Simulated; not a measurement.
Values are calculated unless marked as measured or tabulated.
Problem. The protactinium anion Pa-, 92 electrons, occupied as [Rn] 5f2 6d2 7s2. Code: a radial shooting solver on a logarithmic mesh with Libxc functionals. Model: scalar-relativistic Kohn-Sham, r2SCAN, spin-polarised, spherical densities, finite nucleus; open shells are filled with parallel spins first (spin-orbit coupling, left out, can overturn this in heavy ions); meta-GGA in the generalised Kohn-Sham scheme; Fermi nuclear charge, rms radius 5.6995 fm; hard spherical wall at 12 bohr. Some entries of the table are withheld. Estimate them.

orbital  occ.  eigenvalue (eV)  <r^2> (bohr^2)
1s down     1        -113011.8       0.0002702
1s up       1        -113011.8       0.0002702
2s up       1        -21074.28        0.004040
2s down     1        -21074.26        0.004040
2p up       3        -17579.71        0.003592
2p down     3        -17579.69        0.003592
3s up       1        -5310.896         0.02584
3s down     1        -5310.686         0.02584
3p up       3        -4334.345         0.02761
3p down     3        -4334.127         0.02761
3d up       5        -3468.358         0.02300
3d down     5        -3468.183         0.02300
4s up       1        -1347.494          0.1197
4s down     1        -1347.372          0.1197
4p up       3        -1027.124          0.1392
4p down     3        -1027.038          0.1392
4d up       5        -697.3420          0.1525
4d down     5        -697.2382          0.1525
4f up       7        -346.6101          0.1540
4f down     7        -346.4124          0.1540
5s up       1        -293.5605          0.5232
5s down     1        -292.8682          0.5220
5p up       3        -195.6290          0.6637
5p down     3        -194.6563          0.6618
5d up       5         -89.8955          0.9360
5d down     5         -88.6072          0.9327
6s up       1         -41.6475           2.583
6s down     1         -40.2040           2.583
6p up       3         -18.1723           3.972
6p down     3         -16.6294           3.933
7s up       1          -0.0796           22.55
7s down     1           0.8424           29.09
6d up       2           2.0980           17.20
7p up       0           2.5793           42.06
5f up       2           2.8484             (1)
7p down     0           2.9357           44.70
6d down     0           3.4427           26.13
5f down     0           4.5873             (2)
7d up       0           5.2790           59.76
6f up       0           6.1471           65.45
7d down     0           6.3708           48.66
6f down     0           7.1060           60.64

Solution. 
(1) 5f up <r^2> (bohr^2): 3.893
(2) 5f down <r^2> (bohr^2): 4.635

Time and hardware: the run behind this took 0.57 s of wall time on one thread (processor not recorded).
